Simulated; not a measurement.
All values below come from frozen-core SC-NEVPT2@CASSCF(2e,2o)/cc-pVTZ // PBE0-D3(BJ)/def2-TZVP.

Input:
```yaml
crystal:
  periodic: [false, false, false]
  atoms:
    - { symbol: C, position_ang: [1.862604, 0.339548, 0.165855] }
    - { symbol: C, position_ang: [0.651695, -0.043346, -0.244839] }
    - { symbol: Si, position_ang: [-0.849201, 0.512586, 0.747023] }
    - { symbol: N, position_ang: [-2.062627, -0.231146, -0.201868] }
    - { symbol: H, position_ang: [2.780799, 0.064747, -0.347373] }
    - { symbol: H, position_ang: [1.98171, 0.958116, 1.053634] }
    - { symbol: H, position_ang: [0.58877, -0.663562, -1.141571] }
    - { symbol: H, position_ang: [-1.913561, -0.785183, -1.032665] }
    - { symbol: H, position_ang: [-3.040194, -0.151762, 0.028529] }
basis:
  gaussian: { orbitals: cc-pVTZ }
correlation:
  method: sc_nevpt2
  active_space: { window: { electrons: 2, orbitals: 2 } }
```

Output:

```
Functional definition: HF
1116 factors; integrals over basis functions are off by at most 1.0e-3 eV
mean field evaluation 1: about -11481.0565 eV, gradient 4.0e1 eV
mean field evaluation 2: about -11481.2619 eV, gradient 4.0e1 eV
mean field evaluation 4: about -11484.9451 eV, gradient 3.9e0 eV
mean field evaluation 8: about -11485.0062 eV, gradient 2.0e-1 eV
mean field -11485.00650491 eV, -422.0662042384 hartree, gradient 8.3e-6 eV, S^2 0.000000; 0 other end points of the search recorded, 0 dependent functions left out
reference -11485.00650491 eV, -422.0662042384 hartree; 19, 19 occupied and 175, 175 virtual orbitals, 1116 factors
state -11485.70012659 eV, -422.0916943651 hartree
state -11485.70012659 eV, -422.0916943651 hartree; corrected -11502.43299981 eV, -422.7066161139 hartree
state -11485.51821415 eV, -422.0850092063 hartree
state -11485.51821415 eV, -422.0850092063 hartree; corrected -11502.31689774 eV, -422.7023494416 hartree
state -11485.70012659 eV, -422.0916943651 hartree; corrected -11502.43299981 eV, -422.7066161139 hartree
Total energy: -11502.43299981 eV, -422.7066161139 hartree
```
